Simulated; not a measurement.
Fr, 87 electrons, occupied as [Rn] 7s1 (the NIST ground configuration).

Method: scalar-relativistic Kohn-Sham, PBE, spin-polarised, spherical densities, point nucleus; open shells are filled with parallel spins first (spin-orbit coupling, left out, can overturn this in heavy ions); computed with a radial shooting solver on a logarithmic mesh with Libxc functionals.

Energy parts (Ry):
| part | energy |
|---|---|
| total | -48517.2094 |
| kinetic | 55907.7852 |
| electron-nucleus | -121920.0634 |
| Hartree | 18350.8163 |
| exchange-correlation | -855.7475 |

Orbitals (lengths in bohr, moments of r in powers of bohr):
| orbital | occ. | eigenvalue (Ry) | <r^2> |
|---|---|---|---|
| 1s up | 1 | -7454.255 | 0.0003051 |
| 1s down | 1 | -7454.254 | 0.0003051 |
| 2s up | 1 | -1363.642 | 0.004594 |
| 2s down | 1 | -1363.642 | 0.004594 |
| 2p up | 3 | -1152.119 | 0.004006 |
| 2p down | 3 | -1152.119 | 0.004006 |
| 3s up | 1 | -336.3671 | 0.02945 |
| 3s down | 1 | -336.3669 | 0.02945 |
| 3p up | 3 | -276.7826 | 0.03102 |
| 3p down | 3 | -276.7825 | 0.03102 |
| 3d up | 5 | -220.7681 | 0.02575 |
| 3d down | 5 | -220.7680 | 0.02575 |
| 4s up | 1 | -81.37985 | 0.1382 |
| 4s down | 1 | -81.37966 | 0.1382 |
| 4p up | 3 | -61.88713 | 0.1597 |
| 4p down | 3 | -61.88693 | 0.1597 |
| 4d up | 5 | -40.81571 | 0.1764 |
| 4d down | 5 | -40.81547 | 0.1764 |
| 4f up | 7 | -17.94317 | 0.1863 |
| 4f down | 7 | -17.94292 | 0.1863 |
| 5s up | 1 | -16.29783 | 0.6284 |
| 5s down | 1 | -16.29743 | 0.6283 |
| 5p up | 3 | -10.54728 | 0.8070 |
| 5p down | 3 | -10.54672 | 0.8069 |
| 5d up | 5 | -4.23225 | 1.221 |
| 5d down | 5 | -4.23121 | 1.221 |
| 6s up | 1 | -2.08946 | 3.488 |
| 6s down | 1 | -2.08689 | 3.477 |
| 6p up | 3 | -0.89787 | 5.846 |
| 6p down | 3 | -0.89009 | 5.759 |
| 7s up | 1 | -0.17314 | 33.78 |

The highest occupied level is 7s up at -2.356 eV. Spin moment in Bohr magnetons: 1. Summed over all electrons, <r^2> = 100.0 bohr^2, which gives a Langevin (diamagnetic) susceptibility term of -79.2 x 10^-6 cm^3/mol.

Run time: the calculation behind this took 0.39 s of wall time on one thread (processor not recorded).
